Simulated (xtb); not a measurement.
xtb input (GFN2-xTB):

```bash
xtb mol.xyz --gfn 2 --ohess tight --chrg 1 --uhf 1
```
mol.xyz:
```
2

Cs    -0.59896020    -0.48939093    -0.82201250
F      0.58954899     0.50858039     0.85010344
```

End of the output:

```
           -------------------------------------------------
          | TOTAL ENERGY               -4.431559648787 Eh   |
          | TOTAL ENTHALPY             -4.427302270978 Eh   |
          | TOTAL FREE ENERGY          -4.457066271190 Eh   |
          | GRADIENT NORM               0.000005645243 Eh/α |
          | HOMO-LUMO GAP               4.106848192400 eV   |
           -------------------------------------------------

------------------------------------------------------------------------
------------------------------------------------------------------------
 total:
Note: The following floating-point exceptions are signalling: IEEE_UNDERFLOW_FLAG IEEE_DENORMAL
normal termination of xtb
 SCF:
 ANC optimizer:
 analytical hessian:
```
